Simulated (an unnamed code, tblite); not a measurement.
Tin-oxo drums: gap (eV) at several levels, gas phase, relaxed structures; the unnamed code, xTB through tblite. Core potentials for Sn in the def2 sets, no spin–orbit coupling. The structures are stationary points that may keep the symmetry of their start.

```json
{"species": "[RSn(O)(O2CR')]6, R = Me, R' = H", "state": "singlet", "geometry": "r2SCAN-D4/def2-SVP", "GFN1-xTB": "3.16", "GFN2-xTB": "2.73", "PBE-D4/def2-SVP": "4.38", "r2SCAN-D4/def2-SVP": "4.90", "PBE0-D4/def2-SVP": "6.57"}
{"species": "[RSn(O)(O2CR')]6, R = H, R' = Me", "state": "singlet", "geometry": "PBE-D4/def2-SVP", "GFN1-xTB": "3.19", "GFN2-xTB": "2.41", "PBE-D4/def2-SVP": "4.15", "r2SCAN-D4/def2-SVP": "4.73", "PBE0-D4/def2-SVP": "6.58"}
{"species": "[RSn(O)(O2CR')]6, R = Et, R' = Me", "state": "singlet", "geometry": "PBE-D4/def2-SVP", "GFN1-xTB": "2.79", "GFN2-xTB": "2.38", "PBE-D4/def2-SVP": "3.83", "r2SCAN-D4/def2-SVP": "4.26", "PBE0-D4/def2-SVP": "5.86"}
```

Over the 3 species that have every level, the mean is 3.04 at GFN1-xTB, 2.51 at GFN2-xTB, 4.12 at PBE-D4/def2-SVP, 4.63 at r2SCAN-D4/def2-SVP, 6.33 at PBE0-D4/def2-SVP. Orbital gaps grow with the share of exact exchange and aren't one observable across functionals.

Hardware: 49 runs behind this (inputs of 60 to 96 atoms), on 1 to 11 threads of AMD EPYC 7R13, plus one NVIDIA H100 GPU for 25 of the runs. The unnamed code was a development build.
